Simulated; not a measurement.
Values are calculated unless marked as measured or tabulated.
The nobelium ion No90+, 12 electrons, occupied as [Ne] 3s2. Level of theory: Dirac Kohn-Sham, PBE, spin-unpolarised, spherical densities, point nucleus (a radial shooting solver on a logarithmic mesh with Libxc functionals).

Radial electron density D(r) = 4 pi r^2 rho(r):

| r (bohr) | D(r) (e/bohr) |
|---|---|
| 0.001151 | 48.98 |
| 0.001277 | 54.81 |
| 0.001417 | 61.15 |
| 0.001572 | 68.01 |
| 0.001745 | 75.37 |
| 0.001936 | 83.21 |
| 0.002165 | 92.10 |
| 0.002403 | 100.7 |
| 0.002666 | 109.5 |
| 0.002958 | 118.4 |
| 0.003283 | 127.2 |
| 0.003672 | 136.2 |
| 0.004074 | 144.0 |
| 0.004521 | 151.0 |
| 0.005016 | 156.7 |
| 0.005566 | 161.0 |
| 0.006225 | 163.8 |
| 0.006908 | 164.4 |
| 0.007665 | 163.1 |
| 0.008505 | 159.8 |
| 0.009437 | 155.0 |
| 0.01056 | 148.4 |
| 0.01171 | 141.8 |
| 0.013 | 135.5 |
| 0.01442 | 130.4 |
| 0.016 | 127.4 |
| 0.01775 | 127.3 |
| 0.01986 | 130.7 |
| 0.02204 | 137.1 |
| 0.02445 | 145.8 |
| 0.02713 | 155.2 |
| 0.0301 | 163.5 |
| 0.03367 | 168.7 |
| 0.03736 | 168.0 |
| 0.04146 | 160.9 |
| 0.046 | 147.3 |
| 0.05104 | 128.3 |
| 0.05709 | 104.7 |
| 0.06335 | 82.89 |
| 0.07029 | 63.89 |
| 0.07799 | 49.34 |
| 0.08654 | 39.48 |
| 0.0968 | 32.86 |
| 0.1074 | 28.55 |
| 0.1192 | 24.41 |
| 0.1322 | 19.67 |
| 0.1467 | 14.47 |
| 0.1628 | 9.505 |
| 0.1821 | 5.233 |
| 0.2021 | 2.589 |
| 0.2242 | 1.093 |
| 0.2488 | 0.3877 |
| 0.2761 | 0.1137 |
| 0.3088 | 0.02398 |
| 0.3426 | 0.004446 |
| 0.3802 | 0.0006384 |

D(r) has 2 maxima, at r = 0.00680, 0.0350 bohr, and minima at 0.0169 bohr, inside which lie 2.21 electrons.

Run time: the run behind this needed 0.05 s (wall time) on one thread (processor not recorded).
